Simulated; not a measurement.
The numbers below are computed, except where a source is named.
Q: Species: Po LV. Configuration: [Ar] 3d10 4s2. Code: a radial shooting solver on a logarithmic mesh with Libxc functionals. Model: non-relativistic Kohn-Sham, PBE, spin-polarised, spherical densities, point nucleus; relativity is left out, which matters for an element this heavy. Some entries of the table are withheld. Estimate them.

| orbital | occ. | eigenvalue (eV) | r(max) (bohr) | <r^2> (bohr^2) |
|---|---|---|---|---|
| 1s | 2 | -86115.63 | 0.01196 | 0.0004335 |
| 2s | 2 | -17065.12 | (1) | 0.006675 |
| 2p | 6 | (2) | 0.05020 | 0.004912 |
| 3s | 2 | -6209.643 | (3) | 0.03908 |
| 3p | 6 | -5982.219 | 0.1634 | 0.03565 |
| 3d | 10 | (4) | 0.1276 | 0.02698 |
| 4s | 2 | -3156.611 | 0.3554 | 0.1420 |

A: 
(1) 2s r(max) (bohr): 0.06480
(2) 2p eigenvalue (eV): -16571.68
(3) 3s r(max) (bohr): 0.1743
(4) 3d eigenvalue (eV): -5568.093

The calculation behind this took 0.1 s on one thread (processor not recorded).
